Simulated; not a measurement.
Reaction (substitution at a C–Al bond): `[CH3][AlH][CH2]F` + `BCS` → `BCSCF` + `[CH3][AlH2]`

Gas-phase electronic energies from the program, PBE0-D4/def2-TZVP geometries. CBS: MP2 limit from def2 TZ/QZ plus the TZ coupled-cluster correction, frozen cores. This one scheme is used for every species. DFT in def2-TZVPP. Each species was taken in one conformer, which may not be the lowest.

```tsv
level	ΔE (kcal/mol)	difference from CCSD(T)/CBS
PBE-D4	0.6	-0.5
r2SCAN-D4	0.5	-0.6
PBE0-D4	0.7	-0.4
ωB97X-V	0.5	-0.6
ωB97M-V	1.2	0.1
r2SCAN	0.7	-0.4
MP2/def2-TZVPP	0.3	-0.8
MP2/def2-QZVPP	0.4	-0.7
MP2/CBS(def2)	0.4	-0.7
CCSD/CBS(def2)	1.6	0.5
CCSD(T)/CBS	1.1	0
```

Largest T1 diagnostic among the species: 0.011.

The D4 term adds −0.7 kcal/mol with B3LYP and −0.4 kcal/mol with PBE0; it sums over pairs of atoms, weighted by their polarisabilities, and B3LYP, whose exchange is more repulsive, gets the larger term.

B3LYP here is the variant with VWN-RPA as its local correlation; programs differ in this.

CCSD(T)/CBS has its own doubt, a few kJ/mol and more with outer-core shells, so smaller differences from it don't rank the levels.

Wall-clock times of runs on species here (7 to 11 atoms): PBE-D4/def2-TZVPP single point (4 runs), 1.3 to 3.1 s each on 2 to 4 threads; CCSD(T)/def2-QZVPP single point, 6.2 min on 2 threads. They ran on Arm Neoverse V1 or Arm Neoverse V2 (where recorded). Some hosts were shared, so the times are rough. The program was a development build.
